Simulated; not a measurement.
Cost and result up the ladder for AlH2(NMe2) (C2H8AlN) (12 atoms). The state is a singlet with charge 0. Geometry: PBE0-D4/def2-SVP.

Cartesian coordinates in Å:
```
Al -0.3041 -0.9431 -1.5774
H 0.9121 -1.0862 -2.5876
H -1.7625 -1.5265 -1.8077
N -0.0120 -0.0400 -0.0654
C -1.0207 0.1745 0.9432
C 1.2569 0.5529 0.2788
H -0.7258 -0.2575 1.9202
H -1.9760 -0.2881 0.6501
H -1.2102 1.2529 1.1145
H 2.0042 0.3699 -0.5090
H 1.1768 1.6498 0.4153
H 1.6612 0.1416 1.2251
```

The program on 4 threads of Arm Neoverse V1 on a shared host. Times are rough, and most runs start from the orbitals of an earlier one. ωB97M-V/def2-TZVP serves as the yardstick here, not as an exact answer. Differences are given only for rows in sets of like size (and for xTB, whose basis is part of the method), since another set adds its own error. Binding counts from free atoms at the same level (Al doublet, H doublet, N quartet, C triplet; other spins of the atoms weren't run), without zero-point energy or a counterpoise term.

Correlated methods freeze 8 core orbitals.

Correlated methods converge slowly with the basis.

| level | functions | binding energy per atom (eV) | difference from ωB97M-V/def2-TZVP (eV) |
| --- | --- | --- | --- |
| HF/STO-3G | 32 | 3.47 | – |
| r2SCAN-D4/def2-TZVPD | 226 | 3.58 | -0.01 |
| ωB97X-V/def2-TZVP | 178 | 3.60 | 0.01 |
| PBE0-D4/def2-TZVP (with forces) | 178 | 3.58 | -0.01 |
| ωB97M-V/def2-TZVP | 178 | 3.60 | 0.00 |
| CAM-B3LYP-D4/def2-TZVP | 178 | 3.61 | 0.02 |
| PBE-D4/def2-SVP | 100 | 3.66 | – |
| MP2/def2-TZVP | 178 | 3.47 | -0.13 |
| PBE0-D4/def2-SVP | 100 | 3.61 | – |
| BLYP-D4/def2-TZVP | 178 | 3.58 | -0.01 |
| LDA (SPW92)/def2-TZVP | 178 | 4.05 | 0.45 |
| PBE0-D4/def2-TZVPD | 226 | 3.58 | -0.01 |
| PBE-D4/def2-TZVP | 178 | 3.63 | 0.03 |
| r2SCAN-D4/def2-TZVP | 178 | 3.58 | -0.01 |

Task: Estimate how long each takes.

Result: HF/STO-3G 0.1 s; PBE-D4/def2-SVP 0.85 s; LDA (SPW92)/def2-TZVP 0.95 s; PBE0-D4/def2-SVP 0.95 s; BLYP-D4/def2-TZVP 1.4 s; PBE-D4/def2-TZVP 1.5 s; MP2/def2-TZVP 1.5 s; CAM-B3LYP-D4/def2-TZVP 1.9 s; PBE0-D4/def2-TZVPD 2.6 s; PBE0-D4/def2-TZVP (with forces) 2.7 s; r2SCAN-D4/def2-TZVP 2.9 s; r2SCAN-D4/def2-TZVPD 4.1 s; ωB97X-V/def2-TZVP 5.5 s; ωB97M-V/def2-TZVP 6 s. On shared hardware such times vary by a factor of up to 3.
